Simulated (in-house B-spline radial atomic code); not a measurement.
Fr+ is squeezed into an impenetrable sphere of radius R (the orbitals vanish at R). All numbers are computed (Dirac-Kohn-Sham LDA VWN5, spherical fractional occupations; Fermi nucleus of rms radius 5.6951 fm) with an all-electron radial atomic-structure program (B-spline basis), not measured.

Energies in eV above the free ion in [Xe] 4f14 5d10 6s2 6p6:

| R (bohr) | highest level (eV) | [Xe] 4f14 5d10 6s2 6p6 | [Xe] 4f14 5d9 6s2 6p6 6f1 | [Xe] 4f14 5d10 6s1 6p6 6f1 |
| --- | --- | --- | --- | --- |
| 7.76 | -16.3 | 0.006986 | 71.65 | 40.89 |
| 5.72 | -16 | 0.3593 | 78.53 | 48.03 |
| 4.8 | -15 | 2.016 | 86.61 | 56.46 |
| 4.3 | -13.6 | 5.123 | 95.29 | 65.51 |
| 3.49 | -7.37 | 23.7 | 129.6 | 100.8 |
| 3.26 | -3.74 | 37.05 | 150.2 | 121.6 |
| 2.55 | 22.4 | 158.8 | 312.5 | 281.4 |
| 2.01 | 88.6 | 556.4 | 785.1 | 735.6 |
| 1.91 | 112 | 717.3 | 969 | 911.1 |
| 1.21 | 654 | 5624 | 6256 | 5951 |

(1) Does [Xe] 4f14 5d9 6s2 6p6 6f1 fall below [Xe] 4f14 5d10 6s2 6p6 under compression?

(2) Does [Xe] 4f14 5d10 6s1 6p6 6f1 fall below [Xe] 4f14 5d10 6s2 6p6 under compression?

The highest level is first positive in the row R = 2.55 bohr, pushed up by confinement above the zero of the free ion's potential. Each configuration is held fixed and needn't be the lowest in the sphere.

Answers

(1) No, it stays above over the whole range.

(2) No, it stays above over the whole range.

Cost: 31 timed runs behind this took 0.76 to 1.9 s of wall time each (median 0.91 s), on one thread (processor not recorded).
